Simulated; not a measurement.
Gas-phase reaction R1 → P1 + P2, each structure at its B3LYP-D3(BJ)/def2-TZVP stationary point, reached from a drawn start (curvature not checked).
R1, F2Fe (SMILES [F][Fe][F]) (charge 0, multiplicity 5):
```xyz
3

Fe     0.0000     0.0000    -0.0001
F      1.7586    -0.0036     0.0080
F     -1.7587     0.0036    -0.0079
```
P1, FFe (SMILES [F][Fe]) (charge 0, multiplicity 6):
```xyz
2

Fe    -0.009    -0.019    -0.893
F      0.009     0.019     0.893
```
P2: F atom, charge 0, multiplicity 2.

P less R. No zero-point or thermal terms; open shells are unrestricted; no spin–orbit coupling. The spin states of the d-block species are the ones drawn and need not be the lowest.

Correlated levels freeze the cores.

Codes used: unnamed code (Gaussian orbitals). No computed number here is a measurement.

| level | reaction energy (kJ/mol) |
|---|---|
| HF/def2-QZVPP | 357.3 |
| BLYP/def2-TZVPP | 587.7 |
| B97M-V/def2-TZVPP | 563.2 |
| B2PLYP/def2-TZVPP | 558.8 |
| MP2/def2-QZVPP | 579.0 |
| SCS-MP2/def2-TZVPP | 555.2 |
| SCS-MP2/def2-QZVPP | ___ |
| CCSD(T)/def2-SVP | ___ |
| CCSD(T)/def2-QZVPP | ___ |

Question: Some entries are withheld; supply them.

Answer: 
- SCS-MP2/def2-QZVPP, reaction energy (kJ/mol): 573.1
- CCSD(T)/def2-SVP, reaction energy (kJ/mol): 503.8
- CCSD(T)/def2-QZVPP, reaction energy (kJ/mol): 555.9

The program is a quantum-chemistry and plane-wave code.
